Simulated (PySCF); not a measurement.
A calculated (r2SCAN, PySCF 2.14, ANO-RCC-VTZP, the spin-free X2C one-electron Hamiltonian (Gaussian nucleus)) atom or ion has these occupied shells.

```json
{"shell": "1s α", "electrons": "1", "orbital energy (eV)": "-103795.9", "rms radius, mean of both spins (bohr)": "0.0163"}
{"shell": "1s β", "electrons": "1", "orbital energy (eV)": "-103795.9", "rms radius, mean of both spins (bohr)": "0.0163"}
{"shell": "2s α", "electrons": "1", "orbital energy (eV)": "-19105.6", "rms radius, mean of both spins (bohr)": "0.0661"}
{"shell": "2s β", "electrons": "1", "orbital energy (eV)": "-19105.6", "rms radius, mean of both spins (bohr)": "0.0661"}
{"shell": "2p α", "electrons": "3", "orbital energy (eV)": "-16211.3", "rms radius, mean of both spins (bohr)": "0.0617"}
{"shell": "2p β", "electrons": "3", "orbital energy (eV)": "-16211.3", "rms radius, mean of both spins (bohr)": "0.0617"}
{"shell": "3s α", "electrons": "1", "orbital energy (eV)": "-4755.7", "rms radius, mean of both spins (bohr)": "0.169"}
{"shell": "3s β", "electrons": "1", "orbital energy (eV)": "-4755.7", "rms radius, mean of both spins (bohr)": "0.169"}
{"shell": "3p α", "electrons": "3", "orbital energy (eV)": "-3934.8", "rms radius, mean of both spins (bohr)": "0.173"}
{"shell": "3p β", "electrons": "3", "orbital energy (eV)": "-3934.8", "rms radius, mean of both spins (bohr)": "0.173"}
{"shell": "3d α", "electrons": "5", "orbital energy (eV)": "-3122.3", "rms radius, mean of both spins (bohr)": "0.158"}
{"shell": "3d β", "electrons": "5", "orbital energy (eV)": "-3122.3", "rms radius, mean of both spins (bohr)": "0.158"}
{"shell": "4s α", "electrons": "1", "orbital energy (eV)": "-1176.7", "rms radius, mean of both spins (bohr)": "0.366"}
{"shell": "4s β", "electrons": "1", "orbital energy (eV)": "-1176.7", "rms radius, mean of both spins (bohr)": "0.366"}
{"shell": "4p α", "electrons": "3", "orbital energy (eV)": "-905.19", "rms radius, mean of both spins (bohr)": "0.391"}
{"shell": "4p β", "electrons": "3", "orbital energy (eV)": "-905.18", "rms radius, mean of both spins (bohr)": "0.391"}
{"shell": "4d α", "electrons": "5", "orbital energy (eV)": "-599.78", "rms radius, mean of both spins (bohr)": "0.412"}
{"shell": "4d β", "electrons": "5", "orbital energy (eV)": "-599.77", "rms radius, mean of both spins (bohr)": "0.412"}
{"shell": "4f α", "electrons": "7", "orbital energy (eV)": "-276.81", "rms radius, mean of both spins (bohr)": "0.420"}
{"shell": "4f β", "electrons": "7", "orbital energy (eV)": "-276.80", "rms radius, mean of both spins (bohr)": "0.420"}
{"shell": "5s α", "electrons": "1", "orbital energy (eV)": "-247.68", "rms radius, mean of both spins (bohr)": "0.778"}
{"shell": "5s β", "electrons": "1", "orbital energy (eV)": "-247.66", "rms radius, mean of both spins (bohr)": "0.778"}
{"shell": "5p α", "electrons": "3", "orbital energy (eV)": "-166.21", "rms radius, mean of both spins (bohr)": "0.874"}
{"shell": "5p β", "electrons": "3", "orbital energy (eV)": "-166.19", "rms radius, mean of both spins (bohr)": "0.874"}
{"shell": "5d α", "electrons": "5", "orbital energy (eV)": "-72.898", "rms radius, mean of both spins (bohr)": "1.07"}
{"shell": "5d β", "electrons": "5", "orbital energy (eV)": "-72.867", "rms radius, mean of both spins (bohr)": "1.07"}
{"shell": "6s α", "electrons": "1", "orbital energy (eV)": "-38.188", "rms radius, mean of both spins (bohr)": "1.78"}
{"shell": "6s β", "electrons": "1", "orbital energy (eV)": "-38.099", "rms radius, mean of both spins (bohr)": "1.78"}
{"shell": "6p α", "electrons": "3", "orbital energy (eV)": "-19.621", "rms radius, mean of both spins (bohr)": "2.19"}
{"shell": "6p β", "electrons": "3", "orbital energy (eV)": "-19.606", "rms radius, mean of both spins (bohr)": "2.19"}
{"shell": "7p α", "electrons": "2", "orbital energy (eV)": "-2.375", "rms radius, mean of both spins (bohr)": "6.68"}
```

Name the element and its charge.

Ra (radium, neutral), in [Rn] 7p2, high-spin 3P determinant (an excited configuration).
